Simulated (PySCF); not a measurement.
NICS in isomers of C5H9N3Si.

NICS = −σ at a ghost point: NICS(0) at the centroid of the ring atoms, NICS(1) 1 Å to either side along the normal of their mean plane, zz for the tensor component along that normal. Level: GIAO PBE0/pcSseg-1 (PySCF, non-relativistic, gas phase) on the GFN2-xTB geometries, one conformer each. Atom numbers follow the mapped SMILES.

Question: Order these rings by mean NICS(1)zz, lowest (most negative) first (ppm).
A. ring C2–C3–N4–N5–N6 in `[SiH3:1][c:2]1[cH:3][n:4][n:5][n:6]1[CH:7]1[CH2:8][CH2:9]1`
B. ring N2–N3–N4–C5–C6 in `[SiH3:1][n:2]1[n:3][n:4][cH:5][c:6]1[CH:7]1[CH2:8][CH2:9]1`
C. ring C4–C5–C6–C7–N8–N9 in `[CH3:1][NH:2][SiH2:3][c:4]1[cH:5][cH:6][cH:7][n:8][n:9]1`

Answer: A (-33.2), B (-31.5), C (-28.0).

```json
{"SMILES": "[SiH3]c1cnnn1C1CC1", "ring": "5-membered ring with 3 N; formal bonds all aromatic", "NICS(0)": "-12.6", "NICS(1)": "-13.4", "NICS(1)zz": "-33.2", "HOMA": "0.96", "rms pucker (Å)": "0.00", "ring atoms with four or more neighbours": "0"}
{"SMILES": "[SiH3]n1nncc1C1CC1", "ring": "5-membered ring with 3 N; formal bonds all aromatic", "NICS(0)": "-11.8", "NICS(1)": "-12.7", "NICS(1)zz": "-31.5", "HOMA": "0.89", "rms pucker (Å)": "0.00", "ring atoms with four or more neighbours": "0"}
{"SMILES": "CN[SiH2]c1cccnn1", "ring": "6-membered ring with 2 N; formal bonds all aromatic", "NICS(0)": "-4.5", "NICS(1)": "-11.2", "NICS(1)zz": "-28.0", "HOMA": "0.98", "rms pucker (Å)": "0.00", "ring atoms with four or more neighbours": "0"}
```

NICS(0) gives the same order. The isotropic NICS(1) gives the same order. HOMA uses Krygowski's 1993 parameters. NICS(1) and NICS(1)zz are means over the two faces.

Cost: 3 timed runs behind this (PBE0/pcSseg-1 NMR shielding; inputs of 18 atoms) took 31 s to 2.7 min of wall time each, on one thread of Arm Neoverse N1 or Arm Neoverse V2 (where recorded). Some machines were shared, so the times are rough.
